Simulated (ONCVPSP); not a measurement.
## Cutoff test, Lu, ONCV

ONCVPSP 4.0.1 input, shortened (lines: element, Z, core and valence counts, functional; n l f; lmax; l rc ep ncon nbas qcut; lloc lpopt rc5 dvloc0; l nproj debl; icmod fcfact rcfact), LDA (Perdew-Wang 92), scalar-relativistic:

```
  Lu 71.00    9    5  -001012      upf
    1    0    2.00
    2    0    2.00
    2    1    6.00
    3    0    2.00
    3    1    6.00
    3    2   10.00
    4    0    2.00
    4    1    6.00
    4    2   10.00
    4    3   14.00
    5    0    2.00
    5    1    6.00
    5    2    1.00
    6    0    2.00
    3
    0    2.10    0.00    5   10    4.50
    1    2.15    0.00    4    7    7.90
    2    2.50    0.00    4    8    6.20
    3    1.25    0.00    4    8   11.40
    4    3    1.10    0.00
    0    3    0.80
    1    3    3.30
    2    2    2.00
    3    3    2.00
    0    0.00    0.00
```

Problem. For each optimised wave give the share of its norm inside rc, the residual kinetic energy above qcut (Ha) and the cutoffs (Ha) for errors of 10, 1, 0.1 and 0.01 mHa per electron.

Solution.

```csv
wave,norm inside rc,residual KE,10 mHa,1 mHa,0.1 mHa,0.01 mHa
5s,0.977,3.0e-04,3.8,7.0,36.5,66.6
6s,0.088,3.2e-04,3.2,7.7,18.3,72.7
s projector 3,0.127,8.2e-04,3.8,9.8,20.1,54.2
5p,0.922,2.2e-08,7.0,9.7,18.6,22.9
p projector 2,0.219,2.7e-09,7.4,17.8,22.2,25.2
p projector 3,0.099,8.1e-07,13.0,21.8,25.9,28.9
5d,0.493,4.9e-08,7.6,10.7,13.2,15.3
d projector 2,0.216,5.0e-07,9.9,12.7,14.8,16.6
4f,0.901,3.9e-03,61.0,125.6,183.0,287.2
f projector 2,0.091,4.0e-03,60.6,91.6,198.9,224.6
f projector 3,0.104,1.1e-02,65.2,97.4,243.8,285.2
```

The occupied waves need 126 Ha and 183 Ha for 1 and 0.1 mHa. 1 of 4 tests not solved or not reliable.

Timing: the ONCVPSP run behind this took 6.3 s on one thread (processor not recorded).
